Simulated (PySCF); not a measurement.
Someone meant to run M062X/6-31G, TDA (PySCF) on acetone (C3H6O), singlet, at a GFN2-xTB geometry.

The PySCF input:
```python
from pyscf import gto, scf, dft, tdscf

mol = gto.M(
    atom='''
O    -0.002024    0.005028    1.401633
C    -0.000286    0.000711    0.198193
C    -0.005986    1.265969   -0.624218
C     0.007775   -1.270415   -0.615100
H     0.000188    2.136724    0.025693
H    -0.000284   -2.136485    0.041021
H    -0.892406    1.290813   -1.254203
H     0.867702    1.289622   -1.271639
H     0.896010   -1.299769   -1.242328
H    -0.864040   -1.298721   -1.264854
''',
    basis='6-31g',
    charge=0,
    spin=0,
    verbose=4,
)

mf = dft.RKS(mol)
mf.xc = 'm062x'
mf.kernel()
td = mf.TDA()
td.nstates = 5
td.max_cycle = 1
td.kernel()
td.analyze()
```

What the program printed (banner, timings and long lists left out):

```
wfnsym = None
conv_tol = 1e-05
eigh lindep = 1e-12
eigh level_shift = 0
eigh max_cycle = 1

TD-SCF states [0, 1, 2, 3, 4] not converged.
Excitation energies (eV)
[ 4.44485805  9.35076711  9.35668637  9.50440694 10.54570391]

** Singlet excitation energies and oscillator strengths **
Excited State   1:      4.44486 eV    278.94 nm  f=0.0000
      16 -> 17       -0.70632
Excited State   2:      9.35077 eV    132.59 nm  f=0.0090
      16 -> 18        0.70653
Excited State   3:      9.35669 eV    132.51 nm  f=0.0000
      14 -> 17       -0.70631
Excited State   4:      9.50441 eV    130.45 nm  f=0.0360
      13 -> 17        0.70711
Excited State   5:     10.54570 eV    117.57 nm  f=0.0532
      16 -> 19       -0.70653

** Transition electric dipole moments (AU) **
state          X           Y           Z        Dip. S.      Osc.
  1        -0.0000     -0.0000     -0.0012      0.0000      0.0000
  2         0.0040     -0.1980      0.0007      0.0392      0.0090
  3         0.0001      0.0001      0.0067      0.0000      0.0000
  4         0.3933     -0.0099      0.0006      0.1548      0.0360
  5        -0.0079     -0.4535      0.0016      0.2057      0.0532

** Transition velocity dipole moments (imaginary part, AU) **
state          X           Y           Z        Dip. S.      Osc.
  1        -0.0000     -0.0000     -0.0001      0.0000      0.0000
  2         0.0015     -0.0742      0.0003      0.0055      0.0107
  3         0.0000      0.0000      0.0027      0.0000      0.0000
  4         0.1070     -0.0032      0.0002      0.0115      0.0219
  5        -0.0028     -0.1387      0.0005      0.0192      0.0331

** Transition magnetic dipole moments (imaginary part, AU) **
state          X           Y           Z
  1        -0.0018      0.0044      1.2317
  2        -0.4267      0.0009     -0.0006
  3         0.0000      0.0004      0.0379
  4        -0.0002      1.1357     -0.0041
  5         0.0013      0.0002      0.0000
```

**Question.** Find the mistake and give the fix.

**Answer.** td.max_cycle is too small. The run doesn't converge: `TD-SCF states [0, 1, 2, 3, 4] not converged.`. Mend: leave the default.
```diff
 td.nstates = 5
-td.max_cycle = 1
 td.kernel()
```
The mended run converges all five states, at 4.18, 8.92, 9.12, 9.25 and 10.03 eV. The ground-state SCF energy, -192.99966 Eh, is the same in both runs.
